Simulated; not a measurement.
Basis-set extrapolation for C3H7B2F, SMILES `BBC(F)C=C` (PBE0-D4/def2-TZVP geometry, frozen core). Multiplicity 1, RHF reference.

```json
{"": "HF", "def2-TZVPP": "-266.509372", "def2-QZVPP": "-266.521119"}
{"": "MP2 correlation", "def2-TZVPP": "-0.932782", "def2-QZVPP": "-1.000787"}
{"": "CCSD(T) correlation", "def2-TZVPP": "-1.024102", "def2-QZVPP": "not run"}
```

Energies in hartree. Use E(X) = E(∞) + A·exp(−7.88·√X) for Hartree–Fock and E(X) = E(∞) + B·X^(−2.97) for correlation, with X = 3 and 4, and add CCSD(T) minus MP2 of the smaller set to the MP2 limit.

**Question.** What is the CCSD(T) energy at the basis-set limit?

**Answer.** HF limit: -266.521119 + (-0.011747) × 0.13774 = -266.52274. MP2 limit: -1.000787 + (-0.068005) × 0.74074 = -1.05116. Higher-order term: -1.024102 − (-0.932782) = -0.09132. Total: -267.66522 hartree, 345.9 kJ/mol below CCSD(T)/def2-TZVPP.

Wall-clock times of runs on this molecule (13 atoms): PBE0-D4/def2-TZVPP single point, 1.4 s; CCSD(T)/def2-TZVPP single point, 87 s. They ran on 4 threads of AMD EPYC 9R45. The hosts were shared, and the program was a development build.
